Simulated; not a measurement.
Task: These are the eigenvalues of the occupied orbitals of an atom or ion with whole-number occupations (hartree). Calculated with a radial shooting solver on a logarithmic mesh with Libxc functionals: scalar-relativistic Kohn-Sham, PBE, spin-polarised, spherical densities, finite nucleus; Fermi nuclear charge, rms radius of each element as measured or else 0.836 A^(1/3) + 0.57 fm.

| orbital | eigenvalue |
|---|---|
| 1s up | -5675.385 |
| 1s down | -5675.385 |
| 2s up | -1130.859 |
| 2s down | -1130.847 |
| 2p up | -901.0343 |
| 2p down | -901.0228 |
| 3s up | -314.1410 |
| 3s down | -314.1352 |
| 3p up | -251.8900 |
| 3p down | -251.8837 |
| 3d up | -207.1424 |
| 3d down | -207.1324 |
| 4s up | -102.9826 |
| 4s down | -102.9709 |
| 4p up | -82.65420 |
| 4p down | -82.64381 |
| 4d up | -65.55085 |
| 4d down | -65.53848 |
| 4f up | -48.70319 |
| 4f down | -48.69047 |
| 5s up | -41.91026 |
| 5s down | -41.86283 |
| 5p up | -34.93114 |
| 5p down | -34.87667 |
| 5d up | -28.46983 |
| 5d down | -28.41420 |

Which element is it, and in what charge state? The configuration may be excited. Open shells, if any, are filled with parallel spins first.

Result: Z = 103, lawrencium, charge +26: Lr26+ in [Xe] 4f14 5d9. The list shows which subshells hold electrons but not how many an open one holds; the 1s level, -5675.4 hartree, gives Z - s = 106.5 by -(Z - s)^2/2, which with screening and relativity narrows Z to a few neighbours, and the depths of the outer levels then fix element, charge and occupations together.

Time and hardware: the run behind this took 0.32 s on one thread (processor not recorded).
